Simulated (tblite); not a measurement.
Run record: tight-binding relaxation, `N#CC[Si@@H]([SiH3])[CH2][GeH3]`.

Computed with GFN2-xTB geometry optimisation, gas phase (tblite 0.8.0). Start geometry: from a force field or distance geometry. A driver script takes a list of jobs; this job's settings line and coordinates (Å) are shown.

Command:
```bash
OMP_NUM_THREADS=1 python probes_run.py task.json out
```

Input:
```
{"job": {"kind": "relax", "xc": "GFN2-xTB", "basis": "xTB"}, "charge": 0, "multiplicity": 1}
N     -3.666000    -1.807400    -0.048100
C     -2.533800    -1.675900     0.074000
C     -1.078900    -1.508700     0.268100
Si    -0.551000    -0.151700    -0.923000
Si    -0.988700     1.781700     0.073200
C      1.181300    -0.393800    -1.462900
Ge     2.500200     0.494600    -0.354600
H     -0.829700    -1.156700     1.278400
H     -0.542100    -2.435600    -0.036300
H     -1.419700    -0.273200    -2.107600
H     -1.481700     2.780200    -0.900100
H     -2.137300     1.528900     0.989000
H      0.094100     2.265700     0.918100
H      1.419400    -1.492900    -1.428200
H      1.299700    -0.090000    -2.529800
H      1.978500     0.946800     1.024600
H      3.051400     1.694900    -1.181800
H      3.695800    -0.500500    -0.194300
```

Output:
```
step      E/eV     max force
  0    -550.81549    2.232
  1    -551.02677    1.797
  2    -551.01638    6.038
  3    -551.17540    1.164
  4    -551.21654    0.672
  5    -551.27088    0.396
  6    -551.29304    0.398
  7    -551.31046    0.322
  8    -551.32729    0.281
  9    -551.33914    0.255
... (173 lines left out)
183    -551.50069    0.022
184    -551.50078    0.021
185    -551.50086    0.018
186    -551.50092    0.019
187    -551.50097    0.016
188    -551.50103    0.019
189    -551.50106    0.018
190    -551.50112    0.018
191    -551.50117    0.015
192    -551.50120    0.010
```

«max force» is the largest atomic force in eV/Å.

Q: From which step on does the largest force stay under 0.1 eV/Å, and how much energy is left to gain from there?

A: From step 63 (0.092 eV/Å), 28.3 meV above the end.

Main results: energy lowered by 15.8 kcal/mol over 192 steps; largest atomic force 0.010 eV/Å at the end.

Q: Where do the atoms end?

A: 0.906 Å rms from the input after alignment:
```
atom  x, y, z in Å
N1    -3.3441   -1.5525    0.9588
C2    -2.2308   -1.5013    0.6956
C3    -0.8592   -1.3971    0.3286
Si4   -0.6521   -0.1126   -1.0986
Si5   -1.3094    1.9971   -0.3860
C6     1.1857   -0.2324   -1.6039
Ge7    2.4718   -0.0069   -0.1340
H8    -0.2829   -1.0796    1.2005
H9    -0.4978   -2.3803    0.0223
H10   -1.4199   -0.6717   -2.2319
H11   -1.3907    2.9245   -1.5176
H12   -2.6148    1.9553    0.2690
H13   -0.3535    2.5766    0.5654
H14    1.3837   -1.1911   -2.0844
H15    1.3857    0.5334   -2.3527
H16    2.3900   -1.1297    0.8533
H17    2.2500    1.2651    0.6214
H18    3.8794    0.0097   -0.6470
```

Q: Estimate the wall time. Hardware: one thread, Arm Neoverse N1 (aarch64), shared host.

A: About 2.9 s.
Labels such as C1 count atoms from 1, the log's own numbers from 0.
